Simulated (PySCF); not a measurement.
**Property card for `FC(F)(F)C(F)(F)C1=NC1`**

Compound: C4H2F5N.
Structure used (GFN2-xTB), in Å, numbered top down from 1:
```xyz
12
C4H2F5N angstrom
F      2.837   -0.523    0.147
C      1.731    0.209    0.188
F      1.904    1.265   -0.599
F      1.572    0.645    1.438
C      0.484   -0.613   -0.258
F      0.417   -1.734    0.497
F      0.677   -1.022   -1.534
C     -0.755    0.181   -0.148
N     -1.241    1.331   -0.234
C     -2.191    0.208    0.084
H     -2.569    0.154    1.094
H     -2.865   -0.101   -0.702
```

Among its groups: CF3 group, C–F bond and three-membered ring with nitrogen.

GFN2-xTB geometry:

- Point group of the GFN2-xTB geometry: C1
- Rotational constants A, B, C of the GFN2-xTB geometry: 2.039, 1.142, 1.006 GHz

**PBE0/def2-SVPD ground state and vertical TDDFT (core frozen in the response) (PySCF)**

* Dipole moment: 1.91 D
* HOMO energy: -8.80 eV
* LUMO energy: -2.00 eV
* HOMO–LUMO gap: 6.80 eV
* Lowest singlet excitation: 4.79 eV (259 nm, f = 0.001)
* Strongest line among the 8 lowest singlet transitions: S8 at 9.00 eV (138 nm, f = 0.141)
* Lowest triplet excitation (Tamm–Dancoff): 4.01 eV
* Static isotropic polarisability: 55.8 au
* Electronic spatial extent ⟨r²⟩ about the centre of nuclear charge: 1197 bohr²

Monoisotopic mass (most abundant isotopes): 159.0107 u.

 S1 lies 2.01 eV below the HOMO–LUMO gap; its leading configuration is HOMO→LUMO, weight 0.99. The rotational constants make it an asymmetric top with κ = (2B − A − C)/(A − C) = -0.74, nearer the prolate limit (−1). The dipole matches unit charges of opposite sign 0.40 Å apart (1 e·Å = 4.8032 D). No computed singlet falls in the visible range (750 to 380 nm, 1.65 to 3.26 eV); S1 lies 1.53 eV above its blue end.

Geometry: GFN2-xTB, one conformer, isolated molecule.

For the TDDFT job (PBE0/def2-SVPD), time: 52 s of wall time. Hardware: one thread of an Arm Neoverse V1, no GPU, shared host.
